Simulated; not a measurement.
All-electron atom: Nb+ in [Kr] 4d3 5d1 (not the ground configuration). All-electron calculation, scalar-relativistic Kohn-Sham, PBE, spin-polarised, spherical densities, finite nucleus; open shells are filled with parallel spins first (spin-orbit coupling, left out, can overturn this in heavy ions); Fermi nuclear charge, rms radius 4.324 fm. Program: a radial shooting solver on a logarithmic mesh with Libxc functionals.

Normalised radial functions P(r) = r R(r), r in bohr:

```
   r/bohr * 4s up, o 4d up, + 4d down (the largest magnitude, 1.04, reaches the edge; | marks zero, & curves that meet)
 0.006676                             &   *
 0.009121                             &    *
  0.01236                             &    *
  0.01689                             &     *
  0.02289                             &    *
  0.03127                             &   *
  0.04237                             &*
  0.05789                          *  |&
  0.07846                     *       | &
   0.1072                   *         |   &
   0.1453                       *     |     &
   0.1984                             | *     &
    0.269                             |        &  *
   0.3674                             |       &     *
    0.502                             | &*
   0.6803              *        &     |
   0.9294  *            &             |
     1.26    *     &                  |
    1.721          &    *             |
    2.332              &         *    |
    3.186                    +o      *|
    4.318                         +o  *
    5.899                            &*
    7.995                             &
    10.92                             &
     14.8                             &
    20.22                             &
```

4s up: eigenvalue -71.772 eV, 3 radial nodes at r = 0.0458, 0.185, 0.531 bohr, <r> = 1.16 bohr, 90 % of the charge inside 1.69 bohr. 4d up: eigenvalue -15.296 eV, 1 radial node at r = 0.553 bohr, <r> = 1.86 bohr, 90 % of the charge inside 2.92 bohr. 4d down (empty): eigenvalue -12.969 eV, 1 radial node at r = 0.551 bohr, <r> = 1.87 bohr, 90 % of the charge inside 2.96 bohr.

The calculation behind this took 0.32 s of wall time on one thread (processor not recorded).
